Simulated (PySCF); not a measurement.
Ga(H)2(Me)(OH2) (CH₇GaO), SMILES O.[GaH2][CH3] (of its parts, which are bonded in the computed structure), neutral, multiplicity 1.

Geometry: ωB97X-D3(BJ)/def2-SVP. The structure was generated by enumeration; whether it is a known compound was not checked.

Two levels are set side by side: PBE/def2-TZVPD (PySCF) and PBE0/def2-TZVPD (PySCF). Same geometry, gas phase. Differences are taken from unrounded values.

| quantity | PBE0 | PBE | PBE minus PBE0 |
|---|---|---|---|
| orbital gap (eV) | 6.50 | 4.51 | -1.99 |
| highest occupied level (eV) | -7.35 | -6.13 | 1.21 |
| lowest empty level (eV) | -0.85 | -1.62 | -0.77 |
| dipole moment (D) | 3.47 | 3.43 | -0.04 |
| mean polarisability (bohr³) | 55.7 | 58.8 | 3.1 |

PBE's occupied levels lie high since its potential decays too fast outside the molecule; exact exchange lowers them and widens the gap. PBE's more diffuse valence density responds more strongly to a field. Differences between two approximate levels are no errors against the true value.

Rough cost on one machine, each run with all the roots and properties that it gave: PBE0 against PBE within a factor of 2.
